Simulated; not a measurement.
All-electron atom: Po7+ in [Xe] 4f14 5d9.

Calculated with a radial shooting solver on a logarithmic mesh with Libxc functionals: Dirac Kohn-Sham, exchange-only LDA, spin-unpolarised, spherical densities, finite nucleus; open shells are shared between the two j in proportion to 2j + 1; Fermi nuclear charge, rms radius 5.5628 fm.

Energy parts (Ry):
total: -44415.9185
kinetic: 52117.8814
electron-nucleus: -112277.4378
Hartree: 16510.6910
exchange: -767.0530

Orbitals (lengths in bohr, moments of r in powers of bohr; r(90%) holds 90 % of the orbital's charge):
orbital  occ.  eigenvalue (Ry)       <r^4>  r(90%)      <r^2>   <1/r>  small-component weight
1s1/2       2        -6839.273   3.146e-07  0.0286  0.0003362   105.0                1.03e-01
2s1/2       2        -1238.868  0.00004459   0.102   0.005025   26.09                2.39e-02
2p1/2       2        -1192.098  0.00002608  0.0887   0.003519   26.07                2.40e-02
2p3/2       4        -1011.767  0.00004329   0.101   0.004697   20.52                2.10e-02
3s1/2       2        -305.5967    0.001604   0.248    0.03254   9.560                8.07e-03
3p1/2       2        -284.2320    0.001381   0.240    0.02947   9.479                8.03e-03
3p3/2       4        -243.7252    0.002002   0.263    0.03576   8.022                7.14e-03
3d3/2       4        -208.4495    0.001302   0.237    0.02717   7.926                7.04e-03
3d5/2       6        -199.8871    0.001453   0.243    0.02886   7.607                6.80e-03
4s1/2       2        -76.03852     0.03457   0.531     0.1549   4.074                2.82e-03
4p1/2       2        -66.67929     0.03610   0.538     0.1563   3.968                2.72e-03
4p3/2       4        -56.60705     0.05139   0.587     0.1869   3.461                2.38e-03
4d3/2       4        -41.31209     0.05789   0.607     0.1922   3.270                2.18e-03
4d5/2       6        -39.43127     0.06418   0.623     0.2025   3.158                2.09e-03
4f5/2       6        -19.51270     0.08810   0.671     0.2154   2.839                1.73e-03
4f7/2       8        -19.07201     0.09301   0.680     0.2214   2.797                1.70e-03
5s1/2       2        -19.05891      0.7485    1.14     0.7259   1.732                8.04e-04
5p1/2       2        -15.72289      0.9624    1.22     0.8147   1.618                7.19e-04
5p3/2       4        -13.66348       1.391    1.34     0.9801   1.436                6.12e-04
5d3/2     3.6         -8.84988       2.831    1.61      1.363   1.198                4.43e-04
5d5/2     5.4         -8.56638       3.146    1.65      1.438   1.160                4.21e-04
6s1/2       0         -6.70560       15.04    2.42      3.307  0.7632                2.12e-04
6p1/2       0         -5.70062       21.55    2.65      3.947  0.6958                1.83e-04
6p3/2       0         -5.25975       28.69    2.84      4.565  0.6414                1.64e-04

The highest occupied level is 5d5/2 at -116.55 eV. For comparison, the ionisation energy in NIST's Atomic Spectra Database is 125 eV (theoretical). In exact Kohn-Sham theory the highest level is minus the ionisation energy, but local and semilocal functionals leave it too shallow, through self-interaction and a potential that decays too fast; potentials with the right tail come closer. The electron density at the nucleus is 3.202e+06 e/bohr^3.

Beside tabulated values, note that spin-unpolarised runs miss the spin-polarisation part of the exchange energy of open shells.

Time and hardware: the run behind this took 0.18 s (wall time) on one thread (processor not recorded).
